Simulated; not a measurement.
Reactions of C3H7FSi, SMILES `FCC=C[SiH3]`.

Gas-phase electronic energies from the program, PBE0-D4/def2-TZVP geometries. CCSD(T)/CBS is the MP2 limit (def2-TZVPP, def2-QZVPP) plus CCSD(T) − MP2 in def2-TZVPP, frozen cores. This one scheme is used for every species, atoms too. Double bonds are as drawn, so ΔE can hold a change between cis and trans. No spin–orbit coupling; open shells (•) take unrestricted orbitals. Spin–orbit coupling would lower the free atoms: a little for C, F, Si. Bonds to As, Ge are less sure, by a few kJ/mol each and by 10 to 20 or more in all where they break to atoms, as the def2 sets lack core-valence functions. Scalar relativity is left out up to krypton. Each species was taken in one conformer, which may not be the lowest.

| reaction | CCSD/CBS(def2) (kcal/mol) | CCSD(T)/CBS(def2) (kcal/mol) |
| --- | --- | --- |
| `FC/C=C/[SiH3]` + CH₄ → `CC/C=C/[SiH3]` + H–F | -9.7 | -10.1 |
| `FC/C=C/[SiH3]` + HCl → `[SiH3]/C=C\CCl` + H–F | -4.1 | -5.0 |
| `FC/C=C/[SiH3]` + `[NH2][GeH2][OH]` → `[NH2][GeH]([OH])[CH2]F` + `C=C[SiH3]` | -0.5 | -0.7 |
| `FC/C=C/[SiH3]` → `C=CCF` + `[SiH2]` | 55.7 | 56.9 |
| `FC/C=C/[SiH3]` + `NC(O)=S` → `OC(=S)N[SiH3]` + `C=CCF` | -12.8 | -12.9 |
| `FC/C=C/[SiH3]` → `CC(C)[Si]F` | -35.7 | -35.6 |
| `FC/C=C/[SiH3]` + `O[AsH2]` → `[SiH3]O[AsH2]` + `C=CCF` | -22.2 | -21.6 |
| `FC/C=C/[SiH3]` → 3 C• + F• + 7 H• + Si• | 1062.9 | 1077.2 |
| `FC/C=C/[SiH3]` + `O=C[SiH](O)Cl` → `O=C[SiH](Cl)O[SiH3]` + `C=CCF` | -25.0 | -24.2 |
| `FC/C=C/[SiH3]` → `C=C(C)[SiH2]F` | -52.3 | -52.2 |

Largest T1 diagnostic: 0.016, for `NC(O)=S`.

Wall-clock times of runs on species here (2 to 12 atoms): CCSD(T)/def2-QZVPP single point (5 runs), 0.75 to 7 s each on 2 threads, plus one NVIDIA H100 GPU for one of the runs; PBE0-D4/def2-TZVP vibrational analysis (16 runs), 0.9 s to 3.4 min each on 2 to 4 threads. They ran on various AMD EPYC, Arm Neoverse and Intel Xeon processors (where recorded). Some hosts and some GPUs were shared, and the program was a development build.
